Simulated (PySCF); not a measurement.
# The 13-electron isoelectronic series, non-relativistic

Calculated with PySCF 2.14 from differences of total energies of unrestricted determinants, without spin-orbit coupling. Each ion has its own even-tempered basis scaled to its charge (16s10p4d4f for the first); frozen: 1s2. Ionisation energies in eV.

```json
{"ion": "W⁶¹⁺", "configuration": "[Ne] 3s2 3p1 (2P)", "UHF": "6251.4", "LDA": "6253.7", "PBE": "6255.2", "PBE0": "6254.6", "r2SCAN": "6253.8", "MP2 (outer shells)": "6251.4", "CCSD (outer shells)": "6250.9", "NIST (with spin-orbit, Breit and QED)": "6735 ± 7 (s)"}
{"ion": "Os⁶³⁺", "configuration": "[Ne] 3s2 3p1 (2P)", "UHF": "6646.9", "LDA": "6649.1", "PBE": "6650.8", "PBE0": "6650.1", "r2SCAN": "6649.3", "MP2 (outer shells)": "6646.8", "CCSD (outer shells)": "6646.2", "NIST (with spin-orbit, Breit and QED)": "7185 ± 19 (t)"}
{"ion": "Pt⁶⁵⁺", "configuration": "[Ne] 3s2 3p1 (2P)", "UHF": "7054.4", "LDA": "7056.7", "PBE": "7058.4", "PBE0": "7057.7", "r2SCAN": "7056.8", "MP2 (outer shells)": "7054.3", "CCSD (outer shells)": "7053.7", "NIST (with spin-orbit, Breit and QED)": "7660 ± 30 (t)"}
{"ion": "Hg⁶⁷⁺", "configuration": "[Ne] 3s2 3p1 (2P)", "UHF": "7474.3", "LDA": "7476.6", "PBE": "7478.3", "PBE0": "7477.6", "r2SCAN": "7476.7", "MP2 (outer shells)": "7474.1", "CCSD (outer shells)": "7473.5", "NIST (with spin-orbit, Breit and QED)": "8160 ± 40 (t)"}
{"ion": "Pb⁶⁹⁺", "configuration": "[Ne] 3s2 3p1 (2P)", "UHF": "7906.0", "LDA": "7908.3", "PBE": "7910.1", "PBE0": "7909.4", "r2SCAN": "7908.4", "MP2 (outer shells)": "7905.8", "CCSD (outer shells)": "7905.3", "NIST (with spin-orbit, Breit and QED)": "8680 ± 50 (t)"}
{"ion": "Po⁷¹⁺", "configuration": "[Ne] 3s2 3p1 (2P)", "UHF": "8349.7", "LDA": "8352.1", "PBE": "8354.0", "PBE0": "8353.2", "r2SCAN": "8352.2", "MP2 (outer shells)": "8349.5", "CCSD (outer shells)": "8348.8", "NIST (with spin-orbit, Breit and QED)": "9220 ± 60 (t)"}
{"ion": "Rn⁷³⁺", "configuration": "[Ne] 3s2 3p1 (2P)", "UHF": "8805.6", "LDA": "8807.9", "PBE": "8809.9", "PBE0": "8809.1", "r2SCAN": "8808.1", "MP2 (outer shells)": "8805.5", "CCSD (outer shells)": "8804.9", "NIST (with spin-orbit, Breit and QED)": "9780 ± 90 (t)"}
{"ion": "Ra⁷⁵⁺", "configuration": "[Ne] 3s2 3p1 (2P)", "UHF": "9273.7", "LDA": "9276.1", "PBE": "9278.2", "PBE0": "9277.3", "r2SCAN": "9276.3", "MP2 (outer shells)": "9273.4", "CCSD (outer shells)": "9272.8", "NIST (with spin-orbit, Breit and QED)": "10360 ± 100 (t)"}
{"ion": "Th⁷⁷⁺", "configuration": "[Ne] 3s2 3p1 (2P)", "UHF": "9753.8", "LDA": "9756.2", "PBE": "9758.3", "PBE0": "9757.5", "r2SCAN": "9756.4", "MP2 (outer shells)": "9753.4", "CCSD (outer shells)": "9752.6", "NIST (with spin-orbit, Breit and QED)": "10970 ± 120 (t)"}
{"ion": "U⁷⁹⁺", "configuration": "[Ne] 3s2 3p1 (2P)", "UHF": "10246.0", "LDA": "10248.3", "PBE": "10250.5", "PBE0": "10249.7", "r2SCAN": "10248.6", "MP2 (outer shells)": "10245.7", "CCSD (outer shells)": "10245.0", "NIST (with spin-orbit, Breit and QED)": "11600 ± 140 (t)"}
```

Each ion has its own basis, so a series isn't perfectly smooth.

NIST values marked (s) are semi-empirical, (t) theoretical. Open shells are high-spin determinants of the terms that Hund's rules give.

All relativistic terms are absent from the calculated values; where these lie close to NIST, scalar and spin-orbit shifts of opposite sign can cancel.
